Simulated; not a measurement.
Consider the ligand exchange at the Si–N bond: `CN([SiH3])[SiH2]O` + `BN` → `BN[SiH2]O` + `CN[SiH3]`.

Program: an electronic-structure code. Geometries: PBE0-D4/def2-TZVP. ΔE: electronic, gas phase. CBS: MP2 limit from def2 TZ/QZ plus the TZ coupled-cluster correction, frozen cores. This one scheme is used for every species. DFT in def2-TZVPP. B3LYP here is the variant with VWN-RPA as its local correlation; programs differ in this. Each species was taken in one conformer, which may not be the lowest.

```csv
level,ΔE (kJ/mol),difference from CCSD(T)/CBS
r2SCAN-D4,17.4,0.6
B3LYP-D4,18.0,1.2
B2PLYP,13.8,-3.0
r2SCAN,16.0,-0.8
B3LYP,10.7,-6.1
CCSD(T)/def2-TZVPP,17.6,0.8
HF/def2-QZVPP,3.9,-12.9
MP2/def2-QZVPP,18.3,1.5
SCS-MP2/def2-QZVPP,15.5,-1.3
MP2/CBS(def2),18.0,1.2
CCSD(T)/CBS,16.8,0
```

Largest T1 diagnostic among the species: 0.012.

In def2-TZVPP, CCSD(T) changes the Hartree–Fock value by +13.7 kJ/mol (the triples alone add +2.3 kJ/mol) and MP2 changes it by +14.8 kJ/mol. The D4 term adds +7.3 kJ/mol with B3LYP and +4.2 kJ/mol with PBE0; it sums over pairs of atoms, weighted by their polarisabilities, and B3LYP, whose exchange is more repulsive, gets the larger term.

CCSD(T)/CBS has its own doubt, a few kJ/mol and more with outer-core shells, so smaller differences from it don't rank the levels.

Wall times of runs on species here (6 to 14 atoms): PBE0-D4/def2-TZVPP single point (4 runs), 0.65 to 10 s each on 2 threads, plus one NVIDIA H100 GPU for one of the runs; PBE0-D4/def2-TZVP vibrational analysis (3 runs), 9 s to 2.8 min each on 2 threads. They ran on AMD EPYC 7R13 or Arm Neoverse V2 (where recorded). Some hosts and some GPUs were shared, so the times are rough. The program was a development build.
